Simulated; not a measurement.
Values are calculated unless marked as measured or tabulated.
All-electron atom: Cm87+ in [He] 2s2 2p5.

Level of theory: scalar-relativistic Kohn-Sham, HCTH/407, spin-unpolarised, spherical densities, point nucleus (a radial shooting solver on a logarithmic mesh with Libxc functionals).

Energy parts (eV):
part                       energy
total                  -515556.16
kinetic                 667563.44
electron-nucleus      -1204016.47
Hartree                  25673.09
exchange-correlation     -4776.22

Orbitals (lengths in bohr, moments of r in powers of bohr; r(max) is where P^2 peaks; r(90%) holds 90 % of the orbital's charge):
| orbital | occ. | eigenvalue (eV) | <r> | r(90%) | r(max) | <r^4> |
|---|---|---|---|---|---|---|
| 1s | 2 | -138832.2 | 0.01276 | 0.0238 | 0.007484 | 1.538e-07 |
| 2s | 2 | -33704.34 | 0.05276 | 0.0824 | 0.04470 | 0.00001912 |
| 2p | 5 | -29262.39 | 0.04949 | 0.0807 | 0.03854 | 0.00001764 |

The highest occupied level is 2p at -29262 eV. The density falls to 0.001 e/bohr^3 at r = 0.24 bohr.

The calculation behind this took 0.05 s of wall time on one thread (processor not recorded).
